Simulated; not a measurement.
Results of a calculation; reference values are marked as such.
All-electron atom: Cn in [Rn] 5f14 6d10 7s2 (a chosen configuration; the ground configuration is not known).

Level of theory: scalar-relativistic Kohn-Sham, TASK exchange with Perdew-Wang LDA correlation, spin-polarised, spherical densities, finite nucleus; meta-GGA in the generalised Kohn-Sham scheme; Fermi nuclear charge, rms radius 6.07 fm (estimated from 0.836 A^(1/3) + 0.57 fm) (a radial shooting solver on a logarithmic mesh with Libxc functionals).

Energy parts (eV):
| part | energy |
|---|---|
| total | -1276589.56 |
| kinetic | 1689605.46 |
| electron-nucleus | -3402921.24 |
| Hartree | 455148.07 |
| exchange-correlation | -18421.85 |

Orbitals (lengths in bohr, moments of r in powers of bohr; <r^-3> diverges for s and p1/2; r(max) is where P^2 peaks; r(90%) holds 90 % of the orbital's charge):
| orbital | occ. | eigenvalue (eV) | <r^4> | <r^-3> | r(max) | r(90%) |
|---|---|---|---|---|---|---|
| 1s | 2 | -192374.9 | 6.228e-08 | - | 0.005270 | 0.0187 |
| 2s | 2 | -39212.06 | 7.582e-06 | - | 0.03429 | 0.0653 |
| 2p | 6 | -29463.37 | 9.232e-06 | 116100 | 0.03185 | 0.0685 |
| 3s | 2 | -10525.54 | 0.0002705 | - | 0.09935 | 0.159 |
| 3p | 6 | -7920.742 | 0.0004027 | 30600 | 0.1080 | 0.176 |
| 3d | 10 | -6334.067 | 0.0003258 | 2679 | 0.08952 | 0.167 |
| 4s | 2 | -3011.181 | 0.005054 | - | 0.2204 | 0.328 |
| 4p | 6 | -2166.101 | 0.008236 | 8912 | 0.2468 | 0.371 |
| 4d | 10 | -1560.495 | 0.01004 | 736.3 | 0.2496 | 0.392 |
| 4f | 14 | -997.5193 | 0.009138 | 172.2 | 0.2103 | 0.384 |
| 5s | 2 | -780.3248 | 0.07385 | - | 0.4398 | 0.639 |
| 5p | 6 | -498.9554 | 0.1355 | 2539 | 0.5040 | 0.744 |
| 5d | 10 | -277.5422 | 0.2331 | 185.5 | 0.5542 | 0.855 |
| 5f | 14 | -73.9655 | 0.5818 | 31.59 | 0.6123 | 1.07 |
| 6s | 2 | -140.3160 | 1.319 | - | 0.8729 | 1.31 |
| 6p | 6 | -63.9400 | 3.529 | 509.0 | 1.062 | 1.68 |
| 6d | 10 | -8.5062 | 22.37 | 20.49 | 1.387 | 2.65 |
| 7s | 2 | -10.3014 | 63.72 | - | 2.054 | 3.47 |

The highest occupied level is 6d at -8.506 eV. The density falls to 0.001 e/bohr^3 at r = 4.19 bohr. The electron density at the nucleus is 4.084e+07 e/bohr^3 (large components only).

Run time: the run behind this needed 0.54 s of wall time on one thread (processor not recorded).
